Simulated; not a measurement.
A nudged elastic band was laid between two geometries of BH7OSi3 (12 atoms, charge 0, multiplicity 1).

These are results of an electronic-structure code, RKS PBE-D4/STO-3G, not measurements.

- movable images: 9
- climbing image: yes
- spring: 5.0 eV/Å²
- optimiser: quadratic models (default)
- start path: through a guess of the saddle point
- force threshold: 0.03 eV/Å
- iteration limit: 60
- end points: relaxed

Image 0:

```xyz
12
Properties=species:S:1:pos:R:3
O -0.098 1.030 3.315
Si -0.013 0.507 1.687
B -1.089 -0.779 0.957
Si -0.801 -1.067 -0.809
Si 0.705 -0.048 -2.136
H 0.625 1.766 3.388
H 1.030 1.291 1.010
H -1.897 -1.341 1.587
H -1.588 -2.021 -1.591
H 2.016 0.051 -1.509
H 0.881 -0.760 -3.393
H 0.307 1.314 -2.472
```

Image 10:

```xyz
12
Properties=species:S:1:pos:R:3
O -0.477 1.331 2.461
Si 0.760 0.708 0.967
B -0.148 -0.945 1.121
Si -0.589 -0.661 -0.635
Si 0.803 -0.137 -2.321
H 0.118 1.372 3.305
H -0.899 0.382 2.575
H -0.946 -1.297 1.927
H -1.957 -0.749 -1.154
H 2.200 -0.205 -1.917
H 0.639 -1.058 -3.441
H 0.571 1.202 -2.853
```

(1) What changes between the two ends?

(2) What energy profile does the band end with?

(3) What is the geometry of the highest image?

Answers

(1) Bonds broken: Si2–H7. Bonds formed: O1–H7, Si2–Si4.

(2) The forces met the threshold. The highest image is number 5 of 0 to 10, 286.5 kJ/mol above the first end and 87.6 kJ/mol above the last; the last end lies 198.9 kJ/mol above the first. Neighbouring images differ by up to 2.0 eV, so the band resolves the path poorly. A vibrational analysis at the climbing image gives one clearly imaginary mode, 996i cm⁻¹: a first-order saddle point. The orbitals stay closed-shell, which can raise the energy where a bond breaks towards radicals; this wasn't checked here. Limits of this set-up: minimal basis.

```csv
image,path coordinate (Å),energy (kJ/mol),Si2–H7 (Å),O1–H7 (Å),Si2–Si4 (Å)
0,0.00,0.0,1.47,2.58,3.05
1,0.84,3.9,1.47,2.58,2.99
2,1.69,15.8,1.47,2.59,2.86
3,2.53,30.8,1.47,2.61,2.54
4,3.38,90.5,1.46,2.30,2.47
5,4.22,286.5,1.58,1.41,2.35
6,5.26,222.2,2.39,1.03,2.43
7,6.30,221.7,2.51,1.03,2.46
8,7.34,215.3,2.52,1.03,2.45
9,8.39,205.5,2.50,1.03,2.47
10,9.43,198.9,2.33,1.04,2.50
```

(3) 
```xyz
12
Properties=species:S:1:pos:R:3
O -0.052 1.068 2.905
Si 0.428 0.078 1.322
B -0.556 -1.486 1.018
Si -0.792 -0.530 -0.587
Si 0.760 -0.068 -2.151
H -0.660 1.808 2.490
H 1.066 1.303 2.080
H -1.359 -2.056 1.658
H -2.130 -0.294 -1.137
H 2.103 -0.321 -1.652
H 0.567 -0.884 -3.344
H 0.703 1.326 -2.570
```

Time of the run: 11 min on 1 thread of Arm Neoverse V1 (shared host), peak memory 0.1 GiB.
